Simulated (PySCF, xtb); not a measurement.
dimethylsilyl(trimethyl)silane (C5H16Si2), SMILES [Si](C)(C)(C)[SiH](C)C.

GFN2-xTB in xtb at its own geometry gives an orbital gap of 4.59 eV and a dipole moment of 0.41 D.

The structure is a stationary point at B3LYP-D3(BJ)/def2-SVP. The values are those of a single conformer.

Problem. What does HF/def2-SVP in PySCF give? (Estimate from the structure and the level; the computed values follow.)

Solution. gap 13.70 eV (levels -9.72 and 3.98 eV), dipole 0.53 D.
